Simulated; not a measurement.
Basis sets compared for Ge2C2⁺ (the lowest doublet isomer of a short search). The state is a doublet with charge 1. Geometry r2SCAN-D4/def2-SVP. The program on 4 threads of Arm Neoverse V1 on a shared host; times are rough, and most runs start from earlier orbitals.

```xyz
4

Ge   -0.2931   -1.4228    2.0546
Ge    0.3030    1.4220   -2.0537
C     0.0707    0.3557   -0.5157
C    -0.0806   -0.3550    0.5148
```

The 6-31G sets use Cartesian d functions. B3LYP takes the VWN-RPA correlation. At PBE-D4/def2-SVP, PBE-D4/def2-TZVP the gap within one spin of the charge 1 doublet nearly closes, so an electron or hole may be smeared out by delocalisation error. The structure comes from a short search, and lower isomers may exist.

```json
{"level": "PBE-D4/def2-SVP", "functions": "92", "energy (Eh)": "-4228.5463", "HOMO (eV)": "-9.82", "LUMO (eV)": "-9.70", "wall time": "3.2 s"}
{"level": "B3LYP-D4/6-31G", "functions": "76", "energy (Eh)": "-4229.2337", "HOMO (eV)": "-10.17", "LUMO (eV)": "-8.99", "wall time": "13 s"}
{"level": "PBE0-D4/def2-SVP", "functions": "92", "energy (Eh)": "-4228.6371", "HOMO (eV)": "-10.51", "LUMO (eV)": "-8.91", "wall time": "9.5 s"}
```

Problem. Estimate the rows for PBE-D4/def2-TZVP, B3LYP-D4/def2-TZVP, PBE0-D4/def2-TZVP (with forces).

Solution. 
```csv
level,functions,energy (Eh),HOMO (eV),LUMO (eV),wall time
PBE-D4/def2-TZVP,158,-4229.1520,-9.80,-9.66,11 s
B3LYP-D4/def2-TZVP,158,-4229.9669,-10.27,-9.03,18 s
PBE0-D4/def2-TZVP (with forces),158,-4229.2419,-10.48,-8.86,59 s
```
